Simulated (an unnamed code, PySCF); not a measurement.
This singlet is hydroxymethylene (HCOH) in its cis form, which lies above the trans form. It lies 0.96 eV below the relaxed triplet at the level composite: frozen-core CCSD(T) with HF/cc-pVQZ and the correlation energy extrapolated as X^-3 from cc-pVTZ and cc-pVQZ, plus CCSDT(Q) minus CCSD(T) in cc-pVDZ // PBE0-D3(BJ)/def2-TZVP (unnamed code).

Z-matrix (Å, degrees):
```
O
H 1 0.9746
C 1 1.2987 2 115.85
H 3 1.1224 1 107.31 2 0.00
```
Charge 0, spin multiplicity 1.

Question: What LUMO, total energy and dipole moment does PBE0-D3(BJ)/def2-TZVP run with PySCF give?

Answer: 
The LUMO comes out as -1.51 eV and the total energy comes out as -114.3262 Ha. The dipole moment comes out as 3.49 D.
